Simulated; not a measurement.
Atom: palladium atom, Pd, net charge 0, singlet state.

Property: triplet-singlet gap (E(triplet) - E(singlet); each state is the SCF solution reached for its spin), in kJ/mol. Conventions: valence correlation only, UHF/UKS for unpaired electrons, spin-orbit terms neglected. Frozen are the shells of the preceding noble gas and the d and f shells that filled before the atom's block. Elements after Kr use the def2 effective core potentials (scalar-relativistic). Basis-set limits of correlation are two-point, X^-3; Hartree-Fock from the larger set. The bracket is a focal-point correction in the basis named.

```csv
level,program,triplet-singlet gap (kJ/mol)
HF/def2-QZVPPD,unnamed code,-7.8
SVWN5/def2-TZVPD,unnamed code,88.0
PBE/def2-TZVPD,unnamed code,73.1
r2SCAN/def2-TZVPD,unnamed code,51.6
B3LYP/def2-TZVPD,unnamed code,69.1
PBE0/def2-TZVPD,unnamed code,69.1
"MP2/CBS(def2-TZVPPD,def2-QZVPPD)",unnamed code,131.6
RI-MP2/def2-TZVPPD,unnamed code,111.9
"RI-MP2/CBS(def2-TZVPPD,def2-QZVPPD)",unnamed code,131.6
SCS-MP2/def2-SVPD,unnamed code,81.6
CCSD/def2-SVPD,unnamed code,60.3
CCSD/def2-TZVPPD,unnamed code,73.9
"CCSD/CBS(def2-TZVPPD,def2-QZVPPD)",unnamed code,80.2
"RI-MP2/CBS(def2-TZVPPD,def2-QZVPPD)+[CCSD(T)-MP2]/def2-QZVPPD",unnamed code,98.0
"CCSD(T)/CBS(def2-TZVPPD,def2-QZVPPD)",unnamed code,95.4
```

The program is a first-principles code.
